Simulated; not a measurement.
The numbers below are computed, except where a source is named.
Task: Coulomb parameter of the 5f shell of the uranium ion U2+ in the model configuration [Rn] 5f2.5 6d1.5, as a second difference U = [E(n + 0.5) + E(n - 0.5) - 2 E(n)] / (0.5)^2 with all orbitals relaxed. "Bare": the charge of the atom changes with n. "Screened": the 6d shell takes up the change at fixed total charge, which measures U(5f,5f) + U(6d,6d) - 2 U(5f,6d). Level of theory: scalar-relativistic Kohn-Sham, BLYP, spin-unpolarised, spherical densities, finite nucleus; Fermi nuclear charge, rms radius 5.8571 fm (a radial shooting solver on a logarithmic mesh with Libxc functionals). Estimate both.

Result: U(bare) = 12.221 eV, U(screened by 6d) = 2.154 eV, against the Slater integral F0(5f,5f) = 17.571 eV with frozen orbitals.

Run times: 5 timed runs behind this took 0.14 to 0.16 s of wall time each (median 0.15 s), on one thread (processor not recorded).
